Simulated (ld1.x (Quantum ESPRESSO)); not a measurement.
**Ac TM: all-electron and pseudo phase curves**

Ac, norm-conserving Troullier–Martins (Kleinman–Bylander form), made with ld1.x (Quantum ESPRESSO) 7.5 (BLYP, scalar-relativistic). Core [Xe] 4f14 5d10, reference 6s2 6p6 6d1 7s2 7p0. Waves: 6s (bound): rc 1.55 bohr; 6p (bound): rc 2.10 bohr; 5f channel at 0.05 Ry: rc 3.15 bohr; 6d (bound): rc 3.50 bohr. Local part: the d channel. Core correction: a·sin(br)/r model core inside 1.72 bohr.

Occupied shells without a wave of their own: 7s. They enter only through the test configuration that unscreens the potential, and ld1.x also counts them in the model core charge.

The phase is arctan(r·u′/u) with u = r·R(r), unwrapped; energies in Ry, scanned from -5 to 5 Ry. A pole is an energy at which the radial function vanishes at the test radius. The pseudo phase is shifted by a multiple of π to meet the all-electron one at the reference energy, and phase errors are pseudo minus all-electron; the curves can meet again beyond the range given. Levels narrower than the energy grid can be missing from the lists of poles.

Q: For each channel, where are the poles, and over which energies does the pseudopotential scatter like the atom?

A:

```tsv
channel	radius (bohr)	reference energy (Ry)	poles, all-electron	poles, pseudo	unbroken range about the reference energy with phases within 0.05 rad	phase error 1 Ry above the reference energy (rad)
s	3.78	-2.97	-2.96, 1.03	-2.96, 0.25, 2.24	below -0.8	-0.001
p	3.78	-1.46	-1.39, 2.15	-1.39, 1.94	below 0.1	-0.004
d	3.78	-0.15	0.36, 3.98	0.35, 3.65	below 1.4	-0.008
f	3.78	0.05	0.12, 2.56	0.12, 3.01	below 0.8	+0.229
```

The potential misses its own reference levels by up to 0.9 eV. ld1.x takes every shell without a wave as core, so the model core holds the 7s electrons as well and exchange and correlation see them twice. This cancels in the reference configuration, but the file is broken for other ones, and its errors say nothing about a proper core correction.

Phases in the p channel:

| E (Ry) | all-electron | pseudo |
| --- | --- | --- |
| -5.00 | 1.446 | 1.446 |
| -4.74 | 1.442 | 1.442 |
| -4.48 | 1.437 | 1.437 |
| -4.22 | 1.433 | 1.433 |
| -3.96 | 1.427 | 1.427 |
| -3.70 | 1.421 | 1.421 |
| -3.44 | 1.414 | 1.414 |
| -3.18 | 1.406 | 1.406 |
| -2.92 | 1.396 | 1.396 |
| -2.66 | 1.383 | 1.383 |
| -2.40 | 1.367 | 1.367 |
| -2.14 | 1.342 | 1.342 |
| -1.88 | 1.294 | 1.294 |
| -1.62 | 1.062 | 1.061 |
| -1.36 | -1.610 | -1.611 |
| -1.10 | -1.748 | -1.749 |
| -0.84 | -1.809 | -1.810 |
| -0.58 | -1.870 | -1.873 |
| -0.32 | -1.954 | -1.961 |
| -0.06 | -2.104 | -2.122 |
| 0.20 | -2.445 | -2.509 |
| 0.46 | -3.303 | -3.460 |
| 0.72 | -4.090 | -4.176 |
| 0.98 | -4.393 | -4.439 |
| 1.24 | -4.528 | -4.561 |
| 1.50 | -4.605 | -4.633 |
| 1.76 | -4.657 | -4.684 |
| 2.02 | -4.695 | -4.725 |
| 2.28 | -4.727 | -4.763 |
| 2.54 | -4.756 | -4.802 |
| 2.80 | -4.785 | -4.851 |
| 3.06 | -4.816 | -4.924 |
| 3.32 | -4.854 | -5.071 |
| 3.58 | -4.904 | -5.575 |
| 3.84 | -4.984 | -7.065 |
| 4.10 | -5.136 | -7.541 |
| 4.36 | -5.544 | -7.681 |
| 4.62 | -6.662 | -7.749 |
| 4.88 | -7.340 | -7.792 |

Timing: the run behind this took 5 s on one thread (processor not recorded).
